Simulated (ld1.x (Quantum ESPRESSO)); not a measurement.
# LDA (PZ) PAW dataset for Tm (Z = 69), scalar-relativistic all-electron reference.

ld1.x (Quantum ESPRESSO) 7.5 input, shortened:

```
&input
   title='Tm', zed=69., rel=1, dft='PZ', iswitch=3,
   config='[Xe] 4f13 5d0 6s2 6p0'
 /
 &inputp
   pseudotype=3, lpaw=.true., tm=.true., lloc=-2, rcloc=2.50,
   nlcc=.true., new_core_ps=.true., rcore=0.85,
   which_augfun='BESSEL', rmatch_augfun=0.65
 /
8
5S  1  0   2.00   0.00  1.75  1.95  0.0
6S  2  0   2.00   0.00  1.75  1.95  0.0
5P  2  1   6.00   0.00  1.95  2.20  0.0
6P  3  1   0.00   0.00  1.95  2.20  0.0
5D  3  2   0.00   0.00  3.35  3.95  0.0
5D  3  2   0.00   1.65  3.35  3.95  0.0
4F  4  3  13.00   0.00  0.65  0.85  0.0
4F  4  3   0.00   0.10  0.65  0.85  0.0
 &test
   configts(1)='4f13 5s2 5p6 5d0 6s2 6p0'
 /
```

All-electron outer shells of the reference configuration (LDA (PZ), scalar-relativistic, ld1.x):

```json
{"shell": "4p", "level (eV)": "-325.67", "outermost node (bohr)": "0.26", "outermost maximum (bohr)": "0.49"}
{"shell": "4d", "level (eV)": "-171.45", "outermost node (bohr)": "0.24", "outermost maximum (bohr)": "0.50"}
{"shell": "5s", "level (eV)": "-53.54", "outermost node (bohr)": "0.59", "outermost maximum (bohr)": "1.10"}
{"shell": "5p", "level (eV)": "-27.05", "outermost node (bohr)": "0.64", "outermost maximum (bohr)": "1.26"}
{"shell": "6s", "level (eV)": "-4.04", "outermost node (bohr)": "1.49", "outermost maximum (bohr)": "3.25"}
{"shell": "4f", "level (eV)": "-3.31", "outermost node (bohr)": "–", "outermost maximum (bohr)": "0.49"}
{"shell": "6p", "level (eV)": "-1.17", "outermost node (bohr)": "1.84", "outermost maximum (bohr)": "4.67"}
{"shell": "5d", "level (eV)": "-0.95", "outermost node (bohr)": "0.72", "outermost maximum (bohr)": "2.12"}
```

Calculated quality:

| Property | Result |
| --- | --- |
| Cutoffs needed | 300 Ry and over 300 Ry (the cutoffs (Ry, on a coarse ladder) from which the occupation-weighted sum of valence levels, in a spherical-Bessel basis at the reference potential, stays within 10 and 1 mRy of its value at 400 Ry) |
| Ghost test | no extra level below or beside the all-electron valence levels (s, p, d, f tested) (spherical-Bessel basis up to 400 Ry, 20 bohr box) |
| Configuration tests | test run stopped at test 3 of 9 (negative rho) |
| Lowest eigenvalue of the overlap operator | 0.12 (s channel) |

Generation and tests took about 2.3 s on one core of a shared server CPU.
